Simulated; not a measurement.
Reactions of C2H9BGe, SMILES `C[BH][GeH2][CH3]`.

Isolated molecules relaxed with PBE0-D4/def2-TZVP; ΔE leaves out vibrations. CCSD(T)/CBS is the MP2 limit (def2-TZVPP, def2-QZVPP) plus CCSD(T) − MP2 in def2-TZVPP, frozen cores. This one scheme is used for every species. Functionals use def2-TZVPP. For Br, Ge outer-core shells are correlated without core-valence functions, which leaves a few kJ/mol of doubt a bond. Scalar relativity is left out up to krypton. One conformer a species, not always the lowest. Close contacts that the SMILES don't draw, and that count in the energies: S···B 2.15 Å in `CBCS`; Br···B 2.46 Å in `CBC(Cl)Br`.

```
                                                                        reaction  CCSD(T)/CBS(def2) (kcal/mol)
                                        `C[BH][GeH2][CH3]` → `BC` + `[CH3][GeH]`                          37.3
                              `C[BH][GeH2][CH3]` + HCl → `C[BH][GeH2][Cl]` + CH₄                         -23.9
`C[BH][GeH2][CH3]` + `O[SiH2]S[SiH2]F` → `CO[SiH2]S[SiH2]F` + `[BH2][GeH2][CH3]`                          26.6
                             `C[BH][GeH2][CH3]` + CH₃SH → `CBCS` + `[CH3][GeH3]`                             ?
                                           `C[BH][GeH2][CH3]` → `CBC` + `[GeH2]`                             ?
                      `C[BH][GeH2][CH3]` + `ClCBr` → `CBC(Cl)Br` + `[CH3][GeH3]`                             ?
           `C[BH][GeH2][CH3]` + `CB(S)O[SiH3]` → `CCB(S)O[SiH3]` + `C[BH][GeH3]`                           8.1
                                  `C[BH][GeH2][CH3]` + H₂ → `BC` + `[CH3][GeH3]`                          -6.5
    `C[BH][GeH2][CH3]` + `[SiH3][GeH2][SH]` → `C[S][GeH2][SiH3]` + `C[BH][GeH3]`                           8.9
```

Q: Fill in the missing values. (An estimate is asked.)

A: The calculation gave: `C[BH][GeH2][CH3]` + CH₃SH → `CBCS` + `[CH3][GeH3]`: -8.7 kcal/mol; `C[BH][GeH2][CH3]` → `CBC` + `[GeH2]`: +33.6 kcal/mol; `C[BH][GeH2][CH3]` + `ClCBr` → `CBC(Cl)Br` + `[CH3][GeH3]`: -9.4 kcal/mol.

Largest T1 diagnostic: 0.012, for `CB(S)O[SiH3]`.

Wall times of runs on species here (2 to 15 atoms): PBE0-D4/def2-TZVPP single point (22 runs), 0.05 to 6.5 s each on 2 to 4 threads, plus one NVIDIA H100 GPU for 2 of the runs; PBE0-D4/def2-TZVP relaxation (22 runs), 0.15 to 78 s each on 2 to 4 threads, plus one NVIDIA H100 GPU for 2 of the runs; MP2/def2-QZVPP single point (15 runs), 3.5 to 42 s each on 2 to 4 threads, plus one NVIDIA H100 GPU for 2 of the runs; PBE0-D4/def2-TZVP vibrational analysis (16 runs), 0.15 s to 3.7 min each on 2 to 4 threads. They ran on various AMD EPYC, Arm Neoverse and Intel Xeon processors (where recorded). Some hosts and some GPUs were shared with other jobs. The program was a development build.
